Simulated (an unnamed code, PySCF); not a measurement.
Ga(H)2(iPr) (C3H9Ga), SMILES C[CH](C)[GaH2]. Atoms are numbered in the order given.

```xyz
13

Ga    -0.3535     0.9825     0.2704
H     -0.9320     1.2455     1.7187
H     -0.1008     2.2098    -0.6946
C      0.0031    -0.8846    -0.3528
C      0.2958    -1.8538     0.7999
C      1.0710    -0.9539    -1.4522
H     -0.9682    -1.1764    -0.8038
H      0.3873    -2.8940     0.4371
H      1.2463    -1.6083     1.3045
H     -0.4941    -1.8385     1.5678
H      0.8379    -0.2923    -2.3017
H      1.1740    -1.9808    -1.8484
H      2.0642    -0.6588    -1.0717
```
Charge 0, spin multiplicity 1.

Geometry optimised at B3LYP-D3(BJ)/def2-SVP. The structure was generated by enumeration; whether it is a known compound was not checked.

Two levels are set side by side: PBE-D3(BJ)/def2-SVP (unnamed code) and B3LYP-D3(BJ)/def2-SVP (unnamed code). Each level has its own optimised geometry; the coordinates shown are those of the second. Frequencies come from the Hessian of PySCF at each geometry. Differences are taken from unrounded values.

```csv
quantity,B3LYP-D3(BJ),PBE-D3(BJ),PBE-D3(BJ) minus B3LYP-D3(BJ)
mean bond length (Å),1.330,1.336,0.006
bond Ga1–C4 (Å),2.000,2.002,0.001
bond C4–C5 (Å),1.534,1.535,0.001
bond C4–C6 (Å),1.534,1.535,0.001
bond Ga1–H2 (Å),1.582,1.590,0.008
bond Ga1–H3 (Å),1.582,1.590,0.008
bond C4–H7 (Å),1.110,1.118,0.009
bond C5–H8 (Å),1.105,1.113,0.008
bond C5–H9 (Å),1.104,1.111,0.007
bond C5–H10 (Å),1.102,1.109,0.007
bond C6–H11 (Å),1.102,1.109,0.007
bond C6–H12 (Å),1.105,1.113,0.008
bond C6–H13 (Å),1.104,1.111,0.007
highest harmonic wavenumber (cm⁻¹),3099,3048,-51
mean harmonic wavenumber (cm⁻¹),1394,1358,-35
zero-point energy (kcal/mol),65.75,64.08,-1.67
```

Exact exchange shortens and stiffens bonds; PBE has none. Differences between two approximate levels are no errors against the true value.
